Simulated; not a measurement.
Results of a calculation; reference values are marked as such.
Species: the hassium ion Hs4+. Configuration: [Xe] 4f14 5d10 5f14 6s1 6p6 6d4 7d1 (not the ground configuration). Code: a radial shooting solver on a logarithmic mesh with Libxc functionals. Model: scalar-relativistic Kohn-Sham, MS2 meta-GGA, spin-polarised, spherical densities, finite nucleus; open shells are filled with parallel spins first (spin-orbit coupling, left out, can overturn this in heavy ions); meta-GGA in the generalised Kohn-Sham scheme; Fermi nuclear charge, rms radius 5.97 fm (estimated from 0.836 A^(1/3) + 0.57 fm).

Local quantities along the radius. ELF = 1/(1 + alpha^2) is the electron localisation function; alpha = (tau - tau_W)/tau_unif compares the Pauli kinetic energy density with that of the uniform gas (summed over spins). tau is taken from the large components.

```
   r/bohr * ELF (the largest magnitude, 1, reaches the edge; | marks zero)
0.0008829 |                                                      *
 0.001036 |                                                      *
 0.001226 |                                                      *
 0.001438 |                                                      *
 0.001688 |                                                      *
 0.001981 |                                                      *
 0.002324 |                                                      *
 0.002728 |                                                      *
 0.003201 |                                                      *
 0.003756 |                                                      *
 0.004408 |                                                     *
 0.005173 |                                                    *
 0.006119 |                                                   *
 0.007181 |                                               *
 0.008427 |                                         *
 0.009889 |                                *
   0.0116 |                       *
  0.01362 |                  *
  0.01598 |                  *
  0.01875 |                       *
  0.02201 |                              *
  0.02583 |                                     *
  0.03031 |                                        *
  0.03585 |                                       *
  0.04207 |                                 *
  0.04937 |                        *
  0.05794 |                  *
  0.06799 |                     *
  0.07979 |                              *
  0.09364 |                                     *
   0.1099 |                                    *
    0.129 |                           *
   0.1513 |                  *
    0.179 |                     *
   0.2101 |                                 *
   0.2465 |                                      *
   0.2893 |                                  *
   0.3395 |                     *
   0.3984 |               *
   0.4675 |                         *
   0.5486 |                                   *
   0.6438 |                                  *
   0.7555 |                           *
   0.8866 |                      *
    1.049 |                       *
    1.231 |                            *
    1.444 |                              *
    1.695 |                          *
    1.989 |                  *
    2.334 |      *
    2.739 | *
    3.215 | *
    3.772 |   *
    4.427 |    *
    5.237 |  *
    6.145 |*
    7.211 *
    8.463 *
```

On this mesh the ELF has minima near r = 0.014, 0.058, 0.15, 0.40, 0.89, 2.7 bohr, which separate the shells, and maxima near 0.030 (0.75), 0.094 (0.69), 0.25 (0.71), 0.55 (0.65), 1.4 (0.56).

Run time: the run behind this took 0.3 s on one thread (processor not recorded).
